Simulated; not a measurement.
F6In2, triplet, at a GFN2-xTB geometry of the parent state (such geometries of metal compounds can be far from the true shape) (a higher spin typed on purpose: for a closed-shell molecule this is an excited state) (core potentials on In).

Input for the program:
Input:
```yaml
crystal:
  periodic: [false, false, false]
  atoms:
    - {symbol: In, position_ang: [1.74099169, -0.01457952, -0.01075357]}
    - {symbol: In, position_ang: [-1.74099169, 0.01457952, 0.01075357]}
    - {symbol: F, position_ang: [0.01100929, 1.31810804, -0.00467725]}
    - {symbol: F, position_ang: [2.57153792, 0.70450355, 1.59715992]}
    - {symbol: F, position_ang: [2.53945477, -0.74730434, -1.62872896]}
    - {symbol: F, position_ang: [-0.01100929, -1.31810804, 0.00467725]}
    - {symbol: F, position_ang: [-2.55148641, -0.69320596, 1.63384055]}
    - {symbol: F, position_ang: [-2.55950628, 0.73600675, -1.60227151]}
basis:
  gaussian:
    orbitals: def2-SV_P_.json
hamiltonian:
  xc: hf
magnetization: {spin_polarized: true, initial_magnetization: 2}
```
The basis file holds def2-SV(P) in the JSON format of the Basis Set Exchange.

Question: What is the computed total energy (HF/def2-SV(P) run with an electronic-structure code)?

Answer: -974.5544 Eh

Question: Predict the number of basis functions from HF/def2-SV(P).

Answer: 136

Question: Give the <S^2> at the level HF/def2-SV(P).

Answer: 2.008
